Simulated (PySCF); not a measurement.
# Orbital energies and ionisation energy

Compound: Ru(PH3)2(CO)3, C3H6O3P2Ru (singlet state).
Structure used (PBE0-D3(BJ)/def2-SVP), in Å, numbered top down from 1:
```
atom  x, y, z in Å
Ru1   -0.0077   -0.0071    0.0023
P2    -0.0234    0.0168    2.3149
H3     0.6959    1.0289    3.0027
H4     0.4837   -1.1032    3.0239
H5    -1.2579    0.1468    3.0031
P6     0.0083   -0.0314   -2.3108
H7     0.6677   -1.0893   -2.9892
H8     0.6011    1.0518   -3.0103
H9    -1.2222   -0.0779   -3.0169
C10    1.9051    0.0004    0.0154
O11    3.0579    0.0063    0.0227
C12   -0.9518    1.6589   -0.0209
O13   -1.5086    2.6682   -0.0314
C14   -0.9570   -1.6707    0.0152
O15   -1.5239   -2.6744    0.0234
```

Level: PBE0/def2-SVPD (PySCF). Frontier orbitals with their largest atomic shares (Löwdin; up to four atoms above 4 %):

| orbital | ε (eV) | main atoms |
| --- | --- | --- |
| HOMO−3 | -7.90 | Ru1 69 %, O15 6 %, C14 5 % |
| HOMO−2 | -7.89 | Ru1 69 %, O11 6 %, C10 5 % |
| HOMO−1 | -6.09 | Ru1 49 %, C10 12 %, O11 9 %, C12 8 % |
| HOMO | -6.05 | ? |
| LUMO | -0.86 | C14 13 %, C12 12 %, C10 12 %, O15 10 % |
| LUMO+1 | -0.82 | Ru1 36 %, P2 12 %, P6 10 %, H5 6 % |
| LUMO+2 | -0.34 | C14 21 %, C12 20 %, C10 20 %, O15 13 % |

Problem. What vertical ionisation energy does ΔSCF give, and how far is −ε(HOMO) from it?

Solution. ΔSCF: 7.55 eV (728 kJ/mol; threshold wavelength 164 nm); ⟨S²⟩ of the doublet left behind is 0.755, against 0.75 for a pure doublet. −ε(HOMO) is 6.05 eV, 1.50 eV below it. In exact Kohn–Sham theory the two would be equal; PBE0 (global hybrid, 25 % exact exchange) falls short of its own ΔSCF value by 20 %. Holes in the HOMO−1 and HOMO−2 were tried too where these lie within 1.2 eV of the HOMO; the lowest converged state counts.

Problem. On which atoms does the HOMO lie?

Solution. Ru1 (ruthenium bonded to 3 C and 2 P) 49 %, C14 (carbon bonded to O and Ru) 12 %, C12 (carbon bonded to O and Ru) 9 %, O15 (oxygen bonded to C) 9 %. The HOMO−1 lies 0.04 eV lower.

Problem. What kinetic energy would electrons from this vertical process carry with 118.2 nm light (10.49 eV)?

Solution. 10.49 − 7.55 = 2.94 eV.

Problem. With α = 139.3 au, estimate the like-pair dispersion coefficient by London's formula C6 = (3/4)α²I.

Solution. I = 0.2775 Eh, so C6 ≈ 4040 au, a rough estimate.

Problem. Shift the occupied levels rigidly so that −ε(HOMO) equals the ΔSCF value. What binding energies result?

Solution. The shift is +1.50 eV: HOMO 7.55, HOMO−1 7.59, HOMO−2 9.39, HOMO−3 9.40 eV. A rigid shift is only a rough guide to the deeper ionisations.

Problem. How many of the 10 lowest singlet excitations (vertical TDDFT, same level) lie below the ionisation energy?

Solution. All 10; they run from 3.71 to 4.75 eV.

Isolated species at its PBE0-D3(BJ)/def2-SVP geometry, gas phase. Atoms past krypton carry effective core potentials; spin–orbit coupling is left out.

Run time: the TDDFT PBE0/def2-SVPD run behind this (15 atoms in its input) took 6 min (wall time) on one thread of Arm Neoverse V1, with a peak memory of 1.4 GiB. The host was shared, so the time is rough.
